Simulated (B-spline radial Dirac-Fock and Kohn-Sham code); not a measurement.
The computed values come from a radial atomic solver: relativistic Hartree-Fock (Dirac-Fock) wave functions, averaged over the configuration.

Question: This computed X-ray form factor belongs to an atom or ion in its tabulated ground configuration. Which?

```
sin θ/λ (Å⁻¹)      f₀
          0.2  43.588
         0.25  43.359
         0.45  41.978
          0.7  39.357
          0.9  36.751
            1  35.343
          1.2  32.435
          3.5  13.443
            6   6.864
```

Answer: Hs⁶⁴⁺, with 44 electrons in [Kr] 4d8. f₀ tends to the number of electrons as s goes to zero, which the first rows give only roughly, and the rate of fall reflects the nuclear charge, 108.

Question: This computed X-ray form factor belongs to an atom or ion in its tabulated ground configuration. Which?

| sin θ/λ (Å⁻¹) | f₀ |
| --- | --- |
| 0.05 | 86.265 |
| 0.25 | 73.210 |
| 0.3 | 69.223 |
| 0.4 | 62.025 |
| 0.5 | 56.020 |
| 0.6 | 50.914 |
| 1.6 | 23.116 |
| 4 | 9.015 |
| 6 | 5.215 |

Answer: Np⁶⁺, with 87 electrons in [Rn] 5f1. f₀ tends to the number of electrons as s goes to zero, which the first rows give only roughly, and the rate of fall reflects the nuclear charge, 93.

Question: This computed X-ray form factor belongs to an atom or ion in its tabulated ground configuration. Which?

```csv
sin θ/λ (Å⁻¹),f₀
0.19,6.995
0.24,6.992
0.29,6.989
0.36,6.983
0.99,6.872
1.22,6.808
1.5,6.712
2.77,6.089
4.17,5.177
```

Answer: Pa⁸⁴⁺, with 7 electrons in [He] 2s2 2p3. f₀ tends to the number of electrons as s goes to zero, which the first rows give only roughly, and the rate of fall reflects the nuclear charge, 91.

Question: This computed X-ray form factor belongs to an atom or ion in its tabulated ground configuration. Which?

```
sin θ/λ (Å⁻¹)      f₀
         0.09  18.985
         0.13  18.969
          0.4  18.708
         0.48  18.582
         0.58  18.395
         0.84  17.765
         1.23  16.502
         1.48  15.552
         3.16   9.265
```

Answer: Ac⁷⁰⁺, with 19 electrons in [Ar] 3d1. f₀ tends to the number of electrons as s goes to zero, which the first rows give only roughly, and the rate of fall reflects the nuclear charge, 89.
